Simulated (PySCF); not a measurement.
**Inner-shell spinors of the heavy atoms in `B[BH][BiH2]`, B2BiH5**

Bonds (- single, = double, # triple, : aromatic): B1-B2 1.602 Å, B2-Bi3 2.396 Å. B1 carries H4, H5; B2 carries H6; Bi3 carries H7, H8.

[PySCF integrals, density fitting: core levels; PBE0/pcJ-1 (dyall-v2z on Bi), isolated molecule, finite nuclei, structure from PBE0-D3(BJ)/def2-SVP]

Spinor energies are not binding energies: they lack relaxation and carry the functional's self-interaction error, while the splittings of deep shells compare well with spectra.

Task: List the spinor energies −ε of Bi3 between 25 eV and 9 keV with their spin–orbit splittings (2c X2C, spin–orbit coupling included (SNSO)).

Result: 
```json
{"shell": "3s", "−ε (eV)": "3950.1", "splitting (eV)": ""}
{"shell": "3p1/2", "−ε (eV)": "3659.9", "splitting (eV)": "520.24"}
{"shell": "3p3/2", "−ε (eV)": "3139.6", "splitting (eV)": ""}
{"shell": "3d3/2", "−ε (eV)": "2665.0", "splitting (eV)": "110.27"}
{"shell": "3d5/2", "−ε (eV)": "2554.7", "splitting (eV)": ""}
{"shell": "4s", "−ε (eV)": "916.6", "splitting (eV)": ""}
{"shell": "4p1/2", "−ε (eV)": "789.9", "splitting (eV)": "128.79"}
{"shell": "4p3/2", "−ε (eV)": "661.1", "splitting (eV)": ""}
{"shell": "4d3/2", "−ε (eV)": "455.0", "splitting (eV)": "24.35"}
{"shell": "4d5/2", "−ε (eV)": "430.6", "splitting (eV)": ""}
{"shell": "4f5/2", "−ε (eV)": "161.24", "splitting (eV)": "5.50"}
{"shell": "4f7/2", "−ε (eV)": "155.75", "splitting (eV)": ""}
{"shell": "5s", "−ε (eV)": "163.08", "splitting (eV)": ""}
{"shell": "5p1/2", "−ε (eV)": "118.63", "splitting (eV)": "24.83"}
{"shell": "5p3/2", "−ε (eV)": "93.80", "splitting (eV)": ""}
{"shell": "5d3/2", "−ε (eV)": "31.10", "splitting (eV)": "3.11"}
{"shell": "5d5/2", "−ε (eV)": "27.99", "splitting (eV)": ""}
```

Task: What binding energies does ΔSCF with one localised hole give?

Result: 
```json
{"atom": "Bi3", "line": "4f7/2", "binding energy (eV)": "162.71", "−ε less binding energy (eV)": "-6.96", "partner line (eV)": "4f5/2 168.21"}
```

−ε falls short of the binding energy where the functional's self-interaction lifts the orbital by more than relaxation lowers the ion. The partner line adds the orbital splitting. Absolute values are off by a few eV, shifts between compounds are better.

The PySCF run behind this (8 atoms in its input) took 5.1 min of wall time on one thread of Arm Neoverse N1, with a peak memory of 1.3 GiB. The host was shared with other jobs.
